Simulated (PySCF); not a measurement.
Input of a run (PBE0-D3(BJ)/def2-SVP geometry optimisation, gas phase (PySCF 2.14.0)), started from GFN2-xTB:
```
{"job": {"xc": "PBE0", "basis": "def2-SVP", "d3": "d3bj", "grid": 2, "kind": "geom"}, "charge": 0, "multiplicity": 1}
C      2.813351     0.202718     0.011465
N      1.399418     0.279269     0.284983
C      0.474794    -0.366075    -0.464546
O      0.771672    -1.074668    -1.401552
C     -0.965752    -0.079837    -0.045668
C     -1.433640     1.160257    -0.812892
C     -1.848102    -1.282463    -0.363589
H      3.353480    -0.201195     0.870050
H      2.939927    -0.462138    -0.841510
H      3.217173     1.187234    -0.234669
H      1.102418     0.867131     1.046657
H     -0.998972     0.126646     1.030131
H     -1.375574     0.974243    -1.882691
H     -2.464569     1.394743    -0.557424
H     -0.813319     2.023403    -0.578213
H     -2.893028    -1.053793    -0.167577
H     -1.731522    -1.550970    -1.410117
H     -1.556513    -2.138188     0.240746
```

Output (energies in Eh, forces in Eh/bohr):
```
step   0  E = -326.54639163  max force = 0.013737
step   1  E = -326.54781176  max force = 0.003160
step   2  E = -326.54784797  max force = 0.000816
step   3  E = -326.54784217  max force = 0.001756
step   4  E = -326.54786819  max force = 0.000767
step   5  E = -326.54787802  max force = 0.000664
step   6  E = -326.54788901  max force = 0.000685
step   7  E = -326.54790851  max force = 0.000471
step   8  E = -326.54793386  max force = 0.000233
step   9  E = -326.54796470  max force = 0.000175
step  10  E = -326.54800052  max force = 0.000125
step  11  E = -326.54803336  max force = 0.000178
step  12  E = -326.54805023  max force = 0.000273
step  13  E = -326.54805440  max force = 0.000190
optimisation converged
```

Question: Summarise the run.

Answer: The energy falls by 0.045 eV over 14 energy and gradient evaluations, the largest force component goes from 0.0137 to 1.9e-04 Eh/bohr, and the atoms move by 0.319 Å rms after alignment. Among the bonds, C6–H13, C6–H14, C6–H15, C7–H16, C7–H17 and C7–H18 change most and about equally (+0.012 to +0.013 Å). Bonds longer at the end by more than 0.005 Å: 12 of 17; shorter: 0. Among the angles that change most is O4–C3–C5, from 123.6° to 121.5°. Among the dihedrals that turn most is N2–C3–C5–C7, from -151° to -122°. The energy rose by more than 1e-6 Eh at step 3. The first step brought 85 % of the lowering.

Question: What are the final bond lengths?

Answer: C1–N2 1.437 Å, N2–C3 1.360 Å, C3=O4 1.217 Å, C3–C5 1.524 Å, C5–C6 1.527 Å, C5–C7 1.525 Å, C1–H8 1.102 Å, C1–H9 1.098 Å, C1–H10 1.102 Å, N2–H11 1.010 Å, C5–H12 1.105 Å, C6–H13 1.100 Å, C6–H14 1.101 Å, C6–H15 1.101 Å, C7–H16 1.101 Å, C7–H17 1.100 Å, C7–H18 1.101 Å. Numbering counts from 1 in the input's order; the species is `CNC(=O)C(C)C` (n,2-dimethylpropanamide).

The run used 153 basis functions and 96 SCF cycles in all.

No frequency check. One conformer, not necessarily the lowest.

Cost: the PBE0-D3(BJ)/def2-SVP geometry optimisation behind this (18 atoms in its input) needed 2.5 min of wall time on one thread of Arm Neoverse V1, with a peak memory of 0.74 GiB. The host was shared with other jobs, which can slow a run.
